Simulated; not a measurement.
`C#[C][Hf]([F])([Cl])[Cl]` + `[OH][Ge]([F])([F])[F]` → `[OH][Hf]([F])([Cl])[Cl]` + `C#[C][Ge]([F])([F])[F]`  (redistribution)

Gas-phase electronic energies from the program, PBE0-D4/def2-TZVP geometries. CCSD(T)/CBS is the MP2 limit (def2-TZVPP, def2-QZVPP) plus CCSD(T) − MP2 in def2-TZVPP, frozen cores. DFT in def2-TZVPP. B3LYP here is the variant with VWN-RPA as its local correlation; programs differ in this. HSE06 is defined as in plane-wave codes. def2 core potentials past Kr. For Ge, Hf outer-core shells are correlated without core-valence functions, which leaves a few kJ/mol of doubt a bond. Scalar relativity is left out up to krypton. One conformer a species, not always the lowest.

`C#[C][Hf]([F])([Cl])[Cl]`:

Cartesian coordinates in Å:
```
C 1.487 1.564 -0.614
C 0.669 0.724 -0.298
Hf -0.793 -0.763 0.252
F -2.247 -0.605 -0.935
Cl -1.496 -0.350 2.433
Cl 0.173 -2.872 0.052
H 2.207 2.302 -0.890
```

`[OH][Ge]([F])([F])[F]`:

Z-matrix (Å, degrees):
```
Ge
F 1 1.694
F 1 1.703 2 108.5
O 1 1.728 2 108.1 3 122.5
F 1 1.704 2 108.6 3 -115.0
H 4 0.962 1 113.9 2 179.0
```

`[OH][Hf]([F])([Cl])[Cl]`:

```xyz
6

O     0.834   -0.024   -1.207
Hf   -0.222    0.078    0.354
F    -0.133    1.841    1.039
Cl    0.600   -1.410    1.968
Cl   -2.452   -0.428   -0.162
H     1.373   -0.058   -1.992
```

`C#[C][Ge]([F])([F])[F]`:

Cartesian coordinates in Å:
```
C 0.197 -1.877 0.783
C 0.081 -0.773 0.323
Ge -0.098 0.935 -0.390
F -1.445 1.759 0.249
F -0.299 0.907 -2.081
F 1.264 1.908 -0.076
H 0.301 -2.857 1.192
```

```tsv
level	ΔE (kJ/mol)	difference from CCSD(T)/CBS
r2SCAN-D4	-83.9	4.0
PBE0-D4	-86.8	1.1
HSE06-D4	-86.0	1.9
CAM-B3LYP-D4	-95.0	-7.1
ωB97M-V	-90.0	-2.1
B2PLYP	-86.8	1.1
B3LYP	-88.3	-0.4
r2SCAN0	-85.8	2.1
HSE06	-85.9	2.0
MP2/def2-SVP	-97.9	-10.0
CCSD(T)/def2-SVP	-97.2	-9.3
HF/def2-TZVPP	-85.3	2.6
MP2/def2-TZVPP	-84.4	3.5
SCS-MP2/def2-TZVPP	-84.1	3.8
SCS-MP2/def2-QZVPP	-86.3	1.6
CCSD/CBS(def2)	-90.2	-2.3
CCSD(T)/CBS	-87.9	0
```

Largest T1 diagnostic among the species: 0.015.

From BLYP to BHLYP (50 % exact exchange), in def2-TZVPP and without D4, ΔE moves by −3.8 kJ/mol. At CCSD(T), def2-SVP lies −9.3 kJ/mol from the extrapolated value and def2-TZVPP +4.4 kJ/mol. Leaving LDA and LC-ωPBE aside and taking each functional with its dispersion term where it has one, the values, not all of them listed here, spread over 14.0 kJ/mol, from CAM-B3LYP-D4 to B97M-V. LDA lies −7.6 kJ/mol from PBE without D4.

CCSD(T)/CBS has its own doubt, a few kJ/mol and more with outer-core shells, so smaller differences from it don't rank the levels.

Wall-clock times of runs on species here (6 to 7 atoms): LC-wPBE/def2-TZVPP single point (4 runs), 1.5 to 6 s each on 2 to 4 threads; CAM-B3LYP-D4/def2-TZVPP single point (4 runs), 2.1 to 8 s each on 2 to 4 threads; CCSD(T)/def2-QZVPP single point, 8.5 s on one NVIDIA H100 GPU, with 2 threads; B97M-V/def2-TZVPP single point (4 runs), 4.7 to 22 s each on 2 to 4 threads; PBE0-D4/def2-TZVP relaxation (4 runs), 19 to 73 s each on 2 to 4 threads; CCSD(T)/def2-TZVPP single point (4 runs), 3.1 s to 8.1 min each on 2 to 4 threads, plus one NVIDIA H100 GPU for one of the runs. They ran on Arm Neoverse N1 or Arm Neoverse V1 (where recorded). Some hosts and some GPUs were shared, and the program was a development build.
